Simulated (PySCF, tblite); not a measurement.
Species: C4H13AsGeS.
Numbering: `[CH3:1][CH2:2][CH2:3][Ge@H:4]([AsH2:5])[S:6][CH3:7]` (hydrogens: H8, H9, H10 on C1; H11, H12 on C2; H13, H14 on C3; H15 on Ge4; H16, H17 on As5; H18, H19, H20 on C7)

Cartesian coordinates in Å at the GFN2-xTB level; atoms count from 1:
```xyz
20
C4H13AsGeS angstrom
C     -3.205   -0.473   -0.136
C     -1.683   -0.497   -0.064
C     -1.058    0.656   -0.834
Ge     0.945    0.653   -0.706
As     2.099   -1.414   -1.254
S      1.471    1.362    1.357
C      3.206    0.805    1.406
H     -3.591    0.445    0.302
H     -3.627   -1.317    0.405
H     -3.539   -0.526   -1.170
H     -1.370   -0.441    0.983
H     -1.318   -1.447   -0.472
H     -1.425    1.606   -0.446
H     -1.335    0.600   -1.889
H      1.444    1.781   -1.652
H      0.987   -1.768   -2.194
H      1.370   -2.123   -0.146
H      3.246   -0.285    1.397
H      3.754    1.214    0.561
H      3.625    1.180    2.334
```

Jobs on this species (20 atoms, 118 electrons) with PySCF (density fitting) and tblite. Hardware of each: an Arm Neoverse V1 with one thread (shared host). The host was shared with other jobs, so the times are rough.

```json
{"level and settings": "GFN2-xTB", "work": "Hessian by finite differences", "basis functions": "–", "SCF cycles": "–", "wall time": "–"}
{"level and settings": "PBE0/pcSseg-1", "work": "shieldings, charges and field gradients", "basis functions": "239", "SCF cycles": "11", "wall time": "90 s"}
{"level and settings": "GFN2-xTB", "work": "L-BFGS relaxation", "basis functions": "–", "SCF cycles": "–", "wall time": "–"}
```

Q: Fill in the missing figures.

A: 
